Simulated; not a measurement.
The hassium ion Hs3+, 105 electrons, occupied as [Rn] 5f14 6d4 7s1. All-electron calculation, Dirac Kohn-Sham, PBE, spin-unpolarised, spherical densities, point nucleus; open shells fill j = l - 1/2 first. Program: a radial shooting solver on a logarithmic mesh with Libxc functionals.

Unscreened Slater integrals over Kohn-Sham orbitals (eV). Large and small components are both included. Empty in this configuration: 6d5/2.

F0(7s1/2,7s1/2): 10.254
F0(7s1/2,6d3/2): 11.471
G2(7s1/2,6d3/2): 3.8949
F0(7s1/2,5f7/2): 12.951
G3(7s1/2,5f7/2): 0.67164
F0(7s1/2,6p3/2): 12.181
G1(7s1/2,6p3/2): 1.9147
F0(7s1/2,6d5/2): 11.289
G2(7s1/2,6d5/2): 4.2937
F0(6d3/2,6d3/2): 13.904
F2(6d3/2,6d3/2): 7.4744
F0(6d3/2,5f7/2): 17.188
F2(6d3/2,5f7/2): 5.4370
G3(6d3/2,5f7/2): 1.8943
G5(6d3/2,5f7/2): 1.4936
F0(6d3/2,6p3/2): 15.549
F2(6d3/2,6p3/2): 7.9778
G1(6d3/2,6p3/2): 9.5583
G3(6d3/2,6p3/2): 6.0005
F0(6d3/2,6d5/2): 13.516
F2(6d3/2,6d5/2): 7.2486
G2(6d3/2,6d5/2): 7.2178
G4(6d3/2,6d5/2): 4.8528
F0(5f7/2,5f7/2): 30.277
F2(5f7/2,5f7/2): 15.327
F4(5f7/2,5f7/2): 10.162
F6(5f7/2,5f7/2): 7.5276
F0(5f7/2,6p3/2): 21.354
F2(5f7/2,6p3/2): 8.5153
G2(5f7/2,6p3/2): 4.2019
G4(5f7/2,6p3/2): 3.3156
F0(5f7/2,6d5/2): 16.380
F2(5f7/2,6d5/2): 4.8864
F4(5f7/2,6d5/2): 2.4403
G1(5f7/2,6d5/2): 1.8140
G3(5f7/2,6d5/2): 1.5791
G5(5f7/2,6d5/2): 1.2575
F0(6p3/2,6p3/2): 18.169
F2(6p3/2,6p3/2): 9.9765
F0(6p3/2,6d5/2): 14.974
F2(6p3/2,6d5/2): 7.4684
G1(6p3/2,6d5/2): 8.5606
G3(6p3/2,6d5/2): 5.3871
F0(6d5/2,6d5/2): 13.166
F2(6d5/2,6d5/2): 7.0833
F4(6d5/2,6d5/2): 4.7591

The run behind this needed 0.19 s (wall time) on one thread (processor not recorded).
